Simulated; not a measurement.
Values are calculated unless marked as measured or tabulated.
Correlation energies from several functionals, in hartree. Species: Bh7+ [Rn] 5f14; Si2+ [Ne] 3s2. Code: a radial shooting solver on a logarithmic mesh with Libxc functionals. Model: non-relativistic Kohn-Sham, PBE, spin-polarised, spherical densities, point nucleus. Every spin shell is full or empty, so the densities are truly spherical. Functionals are evaluated on that one density, not self-consistently.

functional     Bh7+      Si2+
PW92        -11.221  -0.96769
LYP         -5.6991  -0.49749
P86         -7.5425  -0.49488
AM05        -10.645  -0.87136
revTPSS     -6.7793  -0.45004
SCAN        -6.7907  -0.43781
B95         -8.5120  -0.51736
Tao-Mo      -6.6266  -0.39341

Of two timed runs behind this, the shorter took 0.13 s of wall time and the longer 0.35 s, on one thread (processor not recorded).
